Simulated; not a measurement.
Polarisability of the actinium ion Ac2+, [Rn] 7s1, at imaginary frequency. Method: scalar-relativistic Kohn-Sham, LDA (Slater exchange, Perdew-Wang correlation), spin-polarised, spherical densities, finite nucleus; open shells are filled with parallel spins first (spin-orbit coupling, left out, can overturn this in heavy ions); Fermi nuclear charge, rms radius 5.6697 fm; computed with a radial shooting solver on a logarithmic mesh with Libxc functionals. Response by self-consistent Sternheimer equations with the Hartree and adiabatic LDA kernel, the relativistic mass of each level held fixed and spin-orbit coupling left out.

w (hartree),alpha1(iw) (bohr^3),alpha2(iw) (bohr^5)
0.00266,49.93,4469
0.0143,49.67,2386
0.0360,48.24,826.8
0.0697,44.23,423.5
0.118,36.94,301.8
0.186,28.03,239.6
0.280,20.14,186.9
0.413,14.35,136.3
0.605,10.20,92.21
0.892,6.965,57.87
1.35,4.384,33.21
2.12,2.480,16.79
3.59,1.218,7.045
6.94,0.4593,2.208
17.5,0.1063,0.3926

Static values: alpha1 = 49.94 bohr^3 (7.401 angstrom^3; uncoupled 70.93), alpha2 = 4624 bohr^5, alpha3 = 9816 bohr^7. C6 = 459.9, C8 = 36960, triple-dipole C9 = 15160 atomic units. One-pole (London) frequency 4 C6 / (3 alpha1^2) = 0.246 hartree, against 0.560 for minus the highest occupied eigenvalue.

Run time: the calculation behind this took 4.2 s on one thread (processor not recorded).
